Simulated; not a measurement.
Question: All-electron atom: Db in [Rn] 5f14 6d5 (not the ground configuration). Method: scalar-relativistic Kohn-Sham, r2SCAN, spin-unpolarised, spherical densities, finite nucleus; meta-GGA in the generalised Kohn-Sham scheme; Fermi nuclear charge, rms radius 5.96 fm (estimated from 0.836 A^(1/3) + 0.57 fm); computed with a radial shooting solver on a logarithmic mesh with Libxc functionals. Some entries of the table are withheld. Estimate them.

| orbital | occ. | eigenvalue (eV) | <r> (bohr) |
|---|---|---|---|
| 1s | 2 | -161793.7 | 0.01105 |
| 2s | 2 | -31972.01 | 0.04633 |
| 2p | 6 | -25054.14 | 0.04520 |
| 3s | 2 | -8420.541 | 0.1202 |
| 3p | 6 | -6549.913 | 0.1278 |
| 3d | 10 | -5249.731 | 0.1173 |
| 4s | 2 | -2317.253 | 0.2571 |
| 4p | 6 | -1708.646 | 0.2832 |
| 4d | 10 | -1210.718 | 0.2925 |
| 4f | 14 | (1) | 0.2806 |
| 5s | 2 | -555.1681 | (2) |
| 5p | 6 | -358.3893 | (3) |
| 5d | 10 | -183.1073 | 0.6749 |
| 6s | 2 | -83.6752 | (4) |
| 6p | 6 | -36.4729 | (5) |
| 5f | 14 | -22.3260 | 0.8997 |
| 6d | 5 | -2.0728 | (6) |

Answer: 
(1) 4f eigenvalue (eV): -724.5926
(2) 5s <r> (bohr): 0.5173
(3) 5p <r> (bohr): 0.5904
(4) 6s <r> (bohr): 1.116
(5) 6p <r> (bohr): 1.421
(6) 6d <r> (bohr): 2.740

Cost: the run behind this took 0.14 s of wall time on one thread (processor not recorded).
